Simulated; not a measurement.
A set of 12 reactions (group exchange), with CCSD(T)/CBS values in kJ/mol:

```
                                                                            reaction     ΔE
                                               `CC(O)O` + `CCOCF` → `CCCOCF` + `OCO`   25.7
                 `[BH2][GaH][CH2][SiH2]F` + `FCI` → `F[SiH2]I` + `[BH2][GaH][CH2]CF`  -88.2
                             `C#C[BH][ZnH]` + `C[SiH3]` → `C[SiH2][BH][ZnH]` + `C#C`   74.8
               `O=CO[SiH2][SiH2]O` + `CCO[SiH3]` → `O[SiH2][SiH2]O[SiH3]` + `CCOC=O`  -17.6
                                       `FC[SiH3]` + `C=CCl` → `[SiH3]C/C=C/Cl` + H–F  -84.6
                                               `OBC[SiH3]` + BH₃ → `BBC[SiH3]` + H₂O  141.9
                   `[CH3][GeH]([NH2])[F]` + `CNCSC` → `C[S][GeH]([NH2])[F]` + `CCNC`  -47.1
`B[SiH2][CH]1[NH][AlH]1` + `[CH3][GeH3]` → `B[SiH2][CH2][GeH3]` + `[CH2]1[NH][AlH]1`    2.7
                       `B[Se]C=O` + `[CH3][AlH][SH]` → `B[Se][CH2][AlH][SH]` + `C=O`   23.7
                       `NC[SiH](N)O` + `N[SiH](O)F` → `N[Si@H](O)[Si@H](N)O` + `NCF`  226.9
                       `NC[SiH](N)O` + `C#C[SiH2]N` → `N[SiH2]C#C[SiH](N)O` + CH₃NH₂  -47.8
                           `[SiH3]OCS` + `CC1C[SiH2]1` → `[SiH3]CC1C[SiH2]1` + `OCS`   94.9
```

Isolated molecules relaxed with PBE0-D4/def2-TZVP; ΔE leaves out vibrations. CCSD(T)/CBS is the MP2 limit (def2-TZVPP, def2-QZVPP) plus CCSD(T) − MP2 in def2-TZVPP, frozen cores. This one scheme is used for every species. Functionals use def2-TZVPP. B3LYP here is the variant with VWN-RPA as its local correlation; programs differ in this. Elements past krypton have def2 core potentials. For Ga, Ge, I, Se outer-core shells are correlated without core-valence functions, which leaves a few kJ/mol of doubt a bond. Scalar relativity is left out up to krypton. Each species was taken in one conformer, which may not be the lowest.

(1) Give the mean, mean absolute and largest difference (level minus CCSD(T)/CBS, kJ/mol) for: PBE-D4, B3LYP-D4, ωB97X-V, ωB97M-V, B2PLYP, PBE0, B3LYP, HF/def2-TZVPP, SCS-MP2/def2-TZVPP, CCSD/def2-TZVPP, CCSD(T)/def2-TZVPP, HF/def2-QZVPP, SCS-MP2/def2-QZVPP, CCSD/CBS(def2). (An estimate is asked.)

The largest T1 diagnostic in the set is 0.016, for `C#C[BH][ZnH]` (customary mark 0.02).

CCSD(T)/CBS is a level of theory with its own doubt, and the functionals carry their triple-zeta basis error, so these figures describe this set and don't rank the functionals.

Answers

(1) Computed: 
| level | mean | mean absolute | largest |
| --- | --- | --- | --- |
| PBE-D4 | -0.6 | 10.0 | -39.5 |
| B3LYP-D4 | 3.0 | 6.7 | -17.6 |
| ωB97X-V | 1.1 | 4.5 | -15.6 |
| ωB97M-V | 2.8 | 3.8 | 12.2 |
| B2PLYP | 4.2 | 6.3 | 17.2 |
| PBE0 | 0.0 | 6.3 | -23.8 |
| B3LYP | 5.3 | 9.0 | 26.9 |
| HF/def2-TZVPP | 4.7 | 13.4 | 29.8 |
| SCS-MP2/def2-TZVPP | 2.0 | 4.0 | 13.8 |
| CCSD/def2-TZVPP | 0.7 | 2.4 | 6.9 |
| CCSD(T)/def2-TZVPP | 0.6 | 1.6 | 6.1 |
| HF/def2-QZVPP | 5.0 | 13.8 | 29.7 |
| SCS-MP2/def2-QZVPP | 1.8 | 3.8 | 10.2 |
| CCSD/CBS(def2) | 0.1 | 1.7 | -4.7 |

Wall-clock times of runs on species here (2 to 15 atoms): PBE-D4/def2-TZVPP single point (47 runs), 0.2 to 5 s each on 2 to 4 threads, plus one NVIDIA H100 GPU for 4 of the runs; B3LYP-D4/def2-TZVPP single point (47 runs), 0.25 s to 2.3 min each on 2 to 4 threads, plus one NVIDIA H100 GPU for 4 of the runs; CCSD(T)/def2-QZVPP single point (9 runs), 0.75 to 41 s each on 2 to 4 threads, plus one NVIDIA H100 GPU for 3 of the runs; wB97M-V/def2-TZVPP single point (47 runs), 0.55 to 22 s each on 2 to 4 threads, plus one NVIDIA H100 GPU for 4 of the runs; MP2/def2-QZVPP single point (35 runs), 3.3 to 55 s each on 2 to 4 threads, plus one NVIDIA H100 GPU for 5 of the runs; PBE0-D4/def2-TZVP vibrational analysis (31 runs), 0.8 s to 6 min each on 2 to 4 threads. They ran on various AMD EPYC, Arm Neoverse and Intel Xeon processors (where recorded). Some hosts and some GPUs were shared, so the times are rough. The program was a development build.
